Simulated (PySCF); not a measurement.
Unknown compound

The spectra below were simulated for a compound C$_{6}$H$_{6}$OP$_{2}$.

$^{1}$H NMR (500 MHz, computed): δ 10.11 (m, 1H), 10.04 (m, 1H), 9.71 (m, 1H), 2.79 (s, 3H).

$^{13}$C{$^{1}$H} NMR (computed): δ 203.5 (C), 175.0 (C), 172.9 (CH), 168.6 (CH), 166.8 (CH), 26.2 (CH3).

- geometry: GFN2-xTB
- σ from GIAO-PBE0/pcSseg-1
- run in PySCF
- non-relativistic, gas phase, a single conformation, one averaged value for each set of equivalent atoms

Scale: $^{1}$H (σ = 31.72 ppm), $^{13}$C (σ = 186.93 ppm) vs TMS (reference shieldings calculated alike).

Which candidate is it?
A. Cc1pcpcc1C=O
B. CC(=O)c1pcccp1
C. CC(=O)c1cpccp1
D. Cc1cpcc(C=O)p1

Answers

C. 

1. 6 carbon signals for 6 carbons: no two carbons are equivalent.
2. Carbon types of the structure: 2 × C, 3 × CH, 1 × CH3, which accounts for all hydrogens.
3. δC 203.5: ketone carbonyl carbon; the double bond to the heteroatom, with no lone-pair donor beside it, deshields it most.
4. δC 175.0: substituted aromatic carbon.
5. δC 172.9, 168.6, 166.8: aromatic CH.
6. δH 10.11, 10.04, 9.71: hydrogen on an aromatic CH.
7. δH 2.79: hydrogen on a methyl carbon α to a carbonyl; α to C=O.

The others: Cc1pcpcc1C=O has carbons computed at 202.9, 202.7, 185.1, 173.3, 137.0, 32.5; Cc1cpcc(C=O)p1 has carbons computed at 196.1, 183.2, 175.3, 170.4, 166.1, 30.7; CC(=O)c1pcccp1 would give 5 carbon signals, not 6.

Splittings by $^{31}$P in the carbon and heteronuclear signals aren't shown, as no couplings were computed. Shifts are as computed. Against solution values, carbons near 30 ppm lie about +3 ppm off and those near 130 ppm about +5 ppm. Of 1211 compounds with measured shifts, 218 miss one by over three times the rms of a fit or turn the order of signals round; such compounds aren't used in these exercises. No couplings were computed; multiplicities are counted from neighbouring protons, with m where these are inequivalent, close in shift, in a saturated or five-membered ring or joined by F or P, and br s for small geminal =CH2 splittings.

Timing: 4 timed runs behind this (PBE0/pcSseg-1 NMR shielding; inputs of 15 atoms) needed 38 s to 2.2 min of wall time each, on one thread of Arm Neoverse V1 or Arm Neoverse V2 (where recorded). Some hosts were shared with other jobs, which can slow a run.
